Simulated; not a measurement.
Compare A (`C#C[SiH2][GeH3]`) with its isomer B (`C=[C]1[SiH2][GeH2]1`).

Computed with an electronic-structure code on PBE0-D4/def2-TZVP structures; ΔE is electronic, products minus reactants. CBS: MP2 limit from def2 TZ/QZ plus the TZ coupled-cluster correction, frozen cores. Functionals use def2-TZVPP. B3LYP here is the variant with VWN-RPA as its local correlation; programs differ in this. For Ge outer-core shells are correlated without core-valence functions, which leaves a few kJ/mol of doubt a bond. Scalar relativity is left out up to krypton.

A:

```xyz
10

C     2.559    0.028   -0.963
C     1.353   -0.026   -0.967
Si   -0.467   -0.101   -0.901
Ge   -1.164    0.070    1.367
H     3.624    0.075   -0.967
H    -1.026    1.017   -1.704
H    -0.918   -1.389   -1.489
H    -0.573   -1.083    2.193
H    -0.691    1.403    1.969
H    -2.698    0.006    1.461
```

B:

Z-matrix (Å, degrees):
```
Si
C 1 1.861
Ge 1 2.327 2 54.9
H 1 1.485 2 117.8 3 -110.5
H 1 1.485 2 117.8 3 110.5
C 2 1.324 1 144.1 3 179.8
H 3 1.532 1 122.2 2 -99.1
H 3 1.532 1 122.2 2 99.1
H 6 1.089 2 121.8 1 0.2
H 6 1.088 2 122.4 1 -179.8
```

Task: Which is lower in electronic energy at CCSD(T)/CBS, and by how much? (An estimate is asked.)

Result: The calculation gave: A, by 46.6 kJ/mol.

Task: Give E(B) − E(A) in kJ/mol with CCSD/def2-TZVPP, B3LYP-D4, MP2/def2-TZVPP, HF/def2-TZVPP, r2SCAN-D4, CCSD(T)/def2-TZVPP, ωB97M-V. (Estimate.)

Result: Computed: CCSD/def2-TZVPP 54.8, B3LYP-D4 45.4, MP2/def2-TZVPP 52.4, HF/def2-TZVPP 81.1, r2SCAN-D4 31.7, CCSD(T)/def2-TZVPP 49.6, ωB97M-V 44.3. None reverses the order clearly.

Largest T1 diagnostic: 0.013.

From PBE to PBE0 (25 % exact exchange), in def2-TZVPP and without D4, E(B) − E(A) moves by +3.3 kJ/mol. In def2-TZVPP, CCSD(T) changes the Hartree–Fock value by −31.5 kJ/mol (the triples alone add −5.2 kJ/mol) and MP2 changes it by −28.7 kJ/mol.

Wall-clock times of runs on species here (10 atoms): PBE0-D4/def2-TZVPP single point (2 runs), 3 to 4.7 s each; B3LYP-D4/def2-TZVPP single point (2 runs), 4.4 to 7 s each; B97M-V/def2-TZVPP single point, 7.5 s; wB97M-V/def2-TZVPP single point (2 runs), 11 to 18 s each; PBE0-D4/def2-TZVP vibrational analysis, 2 min; CCSD(T)/def2-TZVPP single point (2 runs), 1.8 to 3.1 min each. They ran on 4 threads of Arm Neoverse N1 or Arm Neoverse V1 (where recorded). Some hosts were shared, and the program was a development build.
